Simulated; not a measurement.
Compare A (`FC1OCC1=[Se]`) with its isomer B (`OC1(F)C=C[Se]1`).

Program: an electronic-structure code. Geometries: PBE0-D4/def2-TZVP. ΔE: electronic, gas phase. CCSD(T)/CBS is the MP2 limit (def2-TZVPP, def2-QZVPP) plus CCSD(T) − MP2 in def2-TZVPP, frozen cores. Functionals use def2-TZVPP. B3LYP here is the variant with VWN-RPA as its local correlation; programs differ in this. For Se outer-core shells are correlated without core-valence functions, which leaves a few kJ/mol of doubt a bond. Scalar relativity is left out up to krypton. Each species was taken in one conformer, which may not be the lowest.

Problem. Which isomer does CCSD(T)/CBS put lower? Give the gap. (An estimate is asked.)

Solution. Computed: B, by 49.4 kJ/mol.

Problem. Give E(B) − E(A) in kJ/mol with r2SCAN-D4, CCSD(T)/def2-TZVPP, PBE0-D4, BLYP-D4, ωB97M-V, B3LYP, CCSD/def2-TZVPP. (Best estimate.)

Solution. The program gave: r2SCAN-D4 -53.5, CCSD(T)/def2-TZVPP -45.8, PBE0-D4 -51.1, BLYP-D4 -49.2, ωB97M-V -51.0, B3LYP -45.0, CCSD/def2-TZVPP -44.3. None reverses the order clearly.

Problem. Does the order hold for the free energy at 298.15 K (harmonic terms from PBE0-D4)? (Estimate.)

Solution. Computed: Yes: G(B) − G(A) = -51.2 kJ/mol, for one conformer each.

Largest T1 diagnostic: 0.015.

The D4 term adds −3.1 kJ/mol with B3LYP and −1.3 kJ/mol with PBE0; it sums over pairs of atoms, weighted by their polarisabilities, and B3LYP, whose exchange is more repulsive, gets the larger term. Leaving LDA and LC-ωPBE aside and taking each functional with its dispersion term where it has one, the values, not all of them listed here, spread over 9.2 kJ/mol, from r2SCAN-D4 to ωB97X-V. LDA lies −8.5 kJ/mol from PBE without D4.

Wall times of runs on species here (9 atoms): BLYP-D4/def2-TZVPP single point (2 runs), 0.8 to 2.3 s each; PBE0-D4/def2-TZVPP single point (2 runs), 1.3 to 3.2 s each; wB97X-V/def2-TZVPP single point (2 runs), 2.9 to 8 s each; wB97M-V/def2-TZVPP single point (2 runs), 4 to 12 s each; PBE0-D4/def2-TZVP relaxation (2 runs), 14 to 25 s each; CCSD(T)/def2-TZVPP single point (2 runs), 78 s to 4.3 min each. They ran on 4 threads of AMD EPYC 9R45 or Arm Neoverse V2 (where recorded). Some hosts were shared, so the times are rough. The program was a development build.
